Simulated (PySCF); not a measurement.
# Bond length, frequency and bond energy of KAt by level of theory

State: ¹Σ⁺ (singlet), closed shell. Set-up: basis K def2-SVP, At def2-SVP with ECP60; scalar-relativistic core potentials; PySCF 2.14. De refers to K + At in their high-spin ground configurations, without counterpoise correction. A positive dipole means K(−)At(+).

```json
{"Level": "RHF", "Re (Å)": "3.233", "ωe (cm⁻¹)": "161", "De (eV)": "2.39", "μ (D)": "-12.07", "CPU s a point (SCF and correlation, without the integrals)": "0.046"}
{"Level": "RHF-MP2", "Re (Å)": "3.211", "ωe (cm⁻¹)": "163", "De (eV)": "3.04", "μ (D)": "n/a", "CPU s a point (SCF and correlation, without the integrals)": "0.082"}
{"Level": "RHF-SCS-MP2", "Re (Å)": "3.218", "ωe (cm⁻¹)": "162", "De (eV)": "2.97", "μ (D)": "n/a", "CPU s a point (SCF and correlation, without the integrals)": "n/a"}
{"Level": "RHF-CCSD", "Re (Å)": "3.217", "ωe (cm⁻¹)": "163", "De (eV)": "2.93", "μ (D)": "n/a", "CPU s a point (SCF and correlation, without the integrals)": "n/a"}
{"Level": "RHF-CCSD(T)", "Re (Å)": "3.216", "ωe (cm⁻¹)": "163", "De (eV)": "2.95", "μ (D)": "n/a", "CPU s a point (SCF and correlation, without the integrals)": "1.2"}
{"Level": "PBE", "Re (Å)": "3.166", "ωe (cm⁻¹)": "165", "De (eV)": "3.09", "μ (D)": "-10.48", "CPU s a point (SCF and correlation, without the integrals)": "0.53"}
{"Level": "PW91", "Re (Å)": "3.162", "ωe (cm⁻¹)": "165", "De (eV)": "3.15", "μ (D)": "-10.37", "CPU s a point (SCF and correlation, without the integrals)": "0.43"}
{"Level": "TPSS", "Re (Å)": "3.176", "ωe (cm⁻¹)": "163", "De (eV)": "3.24", "μ (D)": "-10.83", "CPU s a point (SCF and correlation, without the integrals)": "0.76"}
{"Level": "r²SCAN", "Re (Å)": "3.174", "ωe (cm⁻¹)": "167", "De (eV)": "3.23", "μ (D)": "-11.26", "CPU s a point (SCF and correlation, without the integrals)": "0.69"}
{"Level": "M06-L", "Re (Å)": "3.207", "ωe (cm⁻¹)": "163", "De (eV)": "3.61", "μ (D)": "-11.34", "CPU s a point (SCF and correlation, without the integrals)": "0.8"}
{"Level": "PBE0", "Re (Å)": "3.157", "ωe (cm⁻¹)": "168", "De (eV)": "3.13", "μ (D)": "-11.01", "CPU s a point (SCF and correlation, without the integrals)": "0.94"}
```

The bond length runs from 3.157 Å (PBE0) to 3.233 Å (RHF). De spans 2.39 eV (RHF, mean field) to 3.61 eV (M06-L, meta-GGA). Correlation at CCSD(T) changes the Hartree–Fock bond energy by +0.56 eV; the triples alone change it by +0.02 eV.

Correlated steps freeze 9 core orbitals. Correlated levels converge slowly with the basis: in double zeta they bind strong bonds too weakly, by up to about 1 eV, and carry superposition errors of some tenths. These are scalar-relativistic numbers at best; spin–orbit coupling would shift them, the dissociation energy most. Where the molecule has an RHF reference, its open-shell atoms are computed with UHF.

The whole job (state search and all levels along the bond) took about 1.3 min on 1 thread of Arm Neoverse V2 (shared host), peak memory 0.56 GiB.
